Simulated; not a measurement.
Values are calculated unless marked as measured or tabulated.
Polarisability of the bohrium ion Bh2+, [Rn] 5f14 6d4 7s1, at imaginary frequency. Level of theory: non-relativistic Kohn-Sham, PBE, spin-polarised, spherical densities, point nucleus; open shells are filled with parallel spins first (spin-orbit coupling, left out, can overturn this in heavy ions); relativity is left out, which matters for an element this heavy (a radial shooting solver on a logarithmic mesh with Libxc functionals). Response by self-consistent Sternheimer equations with the Hartree and adiabatic LDA kernel.

w (hartree)  alpha1(iw) (bohr^3)
0.00266                    33.79
0.0143                     33.66
0.0360                     32.95
0.0697                     30.90
0.118                      26.96
0.186                      21.66
0.280                      16.40
0.413                      12.10
0.605                      8.797
0.892                      6.202
1.35                       4.105
2.12                       2.452
3.59                       1.265
6.94                      0.5121
17.5                      0.1213

Static values: alpha1 = 33.79 bohr^3 (5.008 angstrom^3; uncoupled 54.82). C6 = 266.5, triple-dipole C9 = 5790 atomic units. One-pole (London) frequency 4 C6 / (3 alpha1^2) = 0.311 hartree, against 0.677 for minus the highest occupied eigenvalue.

The calculation behind this took 2.1 s of wall time on one thread (processor not recorded).
